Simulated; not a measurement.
V(OEt)2(OMe)2 (C₆H₁₆O₄V). Total charge 0; doublet. Geometry PBE-D4/def2-SVP; atoms count from 1.

```tsv
atom	x (Å)	y (Å)	z (Å)
C1	-0.526	1.586	2.028
C2	0.492	2.624	1.561
C3	-0.421	-2.764	0.000
C4	-1.773	-2.760	0.703
C5	3.005	-0.177	-0.983
C6	-1.278	1.226	-2.379
O7	-0.705	0.519	1.114
O8	-0.261	-1.630	-0.842
O9	1.995	-0.095	-0.004
O10	-0.086	1.158	-1.629
V11	0.238	-0.001	-0.309
H12	-1.520	2.068	2.189
H13	-0.217	1.161	3.012
H14	0.579	3.446	2.301
H15	1.492	2.162	1.433
H16	0.189	3.061	0.588
H17	-0.312	-3.672	-0.637
H18	0.407	-2.801	0.749
H19	-1.885	-3.657	1.346
H20	-1.874	-1.855	1.336
H21	-2.598	-2.759	-0.039
H22	2.786	0.476	-1.860
H23	3.125	-1.223	-1.350
H24	3.976	0.146	-0.545
H25	-1.685	0.213	-2.605
H26	-1.081	1.745	-3.343
H27	-2.061	1.803	-1.834
```

Single mean-field runs in def2-TZVP are fitted with def2-universal-jkfit. Another isomer (doublet) lies 0.03 eV lower at PBE0-D4/def2-TZVP; other spin states weren't run for this one.

Estimate the Mulliken populations from the PBE0/def2-TZVP orbitals of the program.


| atom | charge (e) | spin (α − β) | d electrons |
| --- | --- | --- | --- |
| C1 | -0.04 | 0.01 | – |
| C2 | -0.36 | 0.00 | – |
| C3 | -0.02 | 0.01 | – |
| C4 | -0.37 | 0.00 | – |
| C5 | -0.20 | 0.01 | – |
| C6 | -0.20 | 0.01 | – |
| O7 | -0.52 | -0.03 | – |
| O8 | -0.51 | -0.03 | – |
| O9 | -0.52 | -0.03 | – |
| O10 | -0.51 | -0.03 | – |
| V11 | 1.27 | 1.08 | 3.13 |
| H12 | 0.11 | 0.00 | – |
| H13 | 0.10 | 0.00 | – |
| H14 | 0.12 | 0.00 | – |
| H15 | 0.14 | 0.00 | – |
| H16 | 0.13 | 0.00 | – |
| H17 | 0.11 | 0.00 | – |
| H18 | 0.10 | 0.00 | – |
| H19 | 0.12 | 0.00 | – |
| H20 | 0.15 | 0.00 | – |
| H21 | 0.12 | 0.00 | – |
| H22 | 0.13 | 0.00 | – |
| H23 | 0.13 | 0.00 | – |
| H24 | 0.13 | 0.00 | – |
| H25 | 0.13 | 0.00 | – |
| H26 | 0.13 | 0.00 | – |
| H27 | 0.12 | 0.00 | – |
Mulliken values depend strongly on the basis.

Where does the spin sit?

Summed by element: C 0.04, O -0.11, V 1.08, H -0.01, of 1 unpaired in all. Largest on single atoms: V11 1.08, O9 -0.03, O8 -0.03.

And the Mayer bond orders between heavy atoms (over 0.3)?

O7–V11 0.98 (1.78 Å); O8–V11 1.02 (1.79 Å); O9–V11 1.00 (1.79 Å); O10–V11 1.01 (1.79 Å); C1–C2 1.01 (1.53 Å); C1–O7 0.98 (1.42 Å); C3–C4 1.01 (1.52 Å); C3–O8 0.95 (1.42 Å); C5–O9 0.96 (1.41 Å); C6–O10 0.97 (1.41 Å).
